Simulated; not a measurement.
One change: `FC[Se][SiH3]` becomes `CB[Se]CF`.

PBE0-D4/def2-TZVP geometries, multiplicity 1. Each molecule was computed in one conformer, which needn't be the lowest.

Scalar relativity is left out up to krypton.

| property | `FC[Se][SiH3]` |
| --- | --- |
| HOMO energy (ωB97M-V/def2-TZVPP) / eV | -9.25 |
| HOMO energy (B3LYP/def2-TZVPP) / eV | -6.86 |
| size of the dipole moment (ωB97M-V/def2-TZVPP) / D | 1.36 |
| HOMO–LUMO gap (PBE/def2-TZVPP) / eV | 4.79 |
| size of the dipole moment (PBE/def2-TZVPP) / D | 1.25 |
| HOMO energy (PBE/def2-TZVPP) / eV | -5.95 |

What does the change do to each property? (Estimate.)

Computed: 
```
                                          property  `CB[Se]CF`  shift
             HOMO energy (ωB97M-V/def2-TZVPP) / eV       -9.72  -0.47
               HOMO energy (B3LYP/def2-TZVPP) / eV       -7.35  -0.49
size of the dipole moment (ωB97M-V/def2-TZVPP) / D        1.57   0.21
               HOMO–LUMO gap (PBE/def2-TZVPP) / eV        4.57  -0.22
    size of the dipole moment (PBE/def2-TZVPP) / D        1.37   0.12
                 HOMO energy (PBE/def2-TZVPP) / eV       -6.51  -0.56
```

With PBE0 the HOMO falls by 0.49 eV and the LUMO falls by 0.72 eV, so the gap narrows by about 0.23 eV. PBE moves the HOMO by -0.56 eV and ωB97M-V by -0.47 eV. Dipoles are sizes alone; their direction can turn.

B3LYP here is the variant with VWN-RPA as its local correlation; programs differ in this.

Spin–orbit coupling is left out; it splits and shifts lone-pair levels of the heavy atoms by tenths of an eV.

Positive LUMOs are unbound, so they and the gaps depend on the basis.

Wall times of runs on species here (9 to 11 atoms): PBE0-D4/def2-TZVPP single point (2 runs), 2.3 to 3.7 s each; wB97M-V/def2-TZVPP single point (2 runs), 7.5 to 14 s each; PBE0-D4/def2-TZVP relaxation (2 runs), 32 to 36 s each. They ran on 4 threads of AMD EPYC 7B13 or Arm Neoverse V1. The hosts were shared with other jobs. The program was a development build.
